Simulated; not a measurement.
Reactions of C2H8SSi2 (`C=C(S)[SiH2][SiH3]`).

Gas-phase electronic energies from the program, PBE0-D4/def2-TZVP geometries. CBS: MP2 limit from def2 TZ/QZ plus the TZ coupled-cluster correction, frozen cores. This one scheme is used for every species. Double bonds are as drawn, so ΔE can hold a change between cis and trans. DFT in def2-TZVPP. def2 core potentials past Kr. For Br, Ga, Ge, I, Mg outer-core shells are correlated without core-valence functions, which leaves a few kJ/mol of doubt a bond. Scalar relativity is left out up to krypton. Each species was taken in one conformer, which may not be the lowest.

| reaction | HF/CBS(def2) (kJ/mol) | CCSD/CBS(def2) (kJ/mol) | PBE0-D4 (kJ/mol) | CCSD(T)/CBS(def2) (kJ/mol) |
| --- | --- | --- | --- | --- |
| `C=C(S)[SiH2][SiH3]` + `B[N]([GeH3])C=C` → `BN(C=C)[SiH2][SiH3]` + `C=[C](S)[GeH3]` | -19 | -19 | -17 | -19 |
| `C=C(S)[SiH2][SiH3]` + H₂ → `C=C[SiH2][SiH3]` + H₂S | -91 | -63 | -51 | -55 |
| `C=C(S)[SiH2][SiH3]` + `O[SiH2]S` → `[SiH3][SiH2]O[SiH2]S` + `C=CS` | -119 | -97 | -86 | -92 |
| `C=C(S)[SiH2][SiH3]` + `BC=C` → `C=CB[SiH2][SiH3]` + `C=CS` | 14 | 12 | 3 | 12 |
| `C=C(S)[SiH2][SiH3]` + H₂O → `C=C(O)S` + `[SiH3][SiH3]` | 42 | 64 | 54 | 66 |
| `C=C(S)[SiH2][SiH3]` + `[OH][Ga]([OH])[Br]` → `[OH][Ga]([Br])[O][SiH3]` + `C=C([SiH3])S` | -130 | -100 | -77 | -95 |
| `C=C(S)[SiH2][SiH3]` + `[OH][Mg][OH]` → `[OH][Mg][O][SiH3]` + `C=C([SiH3])S` | -155 | -125 | -101 | -121 |
| `C=C(S)[SiH2][SiH3]` + `BO` → `BO[SiH3]` + `C=C([SiH3])S` | -111 | -82 | -58 | -77 |
| `C=C(S)[SiH2][SiH3]` + `O/C=C\I` → `O/C=C/[SiH2][SiH3]` + `C=C(S)I` | 9 | 12 | 15 | 13 |

Largest T1 diagnostic: 0.014, for `BO`.

Wall times of runs on species here (2 to 16 atoms): PBE0-D4/def2-TZVPP single point (25 runs), 0.05 to 12 s each on 2 to 4 threads, plus one NVIDIA H100 GPU for 2 of the runs; PBE0-D4/def2-TZVP vibrational analysis (19 runs), 0.15 s to 2.9 min each on 2 to 4 threads, plus one NVIDIA H100 GPU for 2 of the runs. They ran on various AMD EPYC, Arm Neoverse and Intel Xeon processors (where recorded). Some hosts and some GPUs were shared, so the times are rough. The program was a development build.
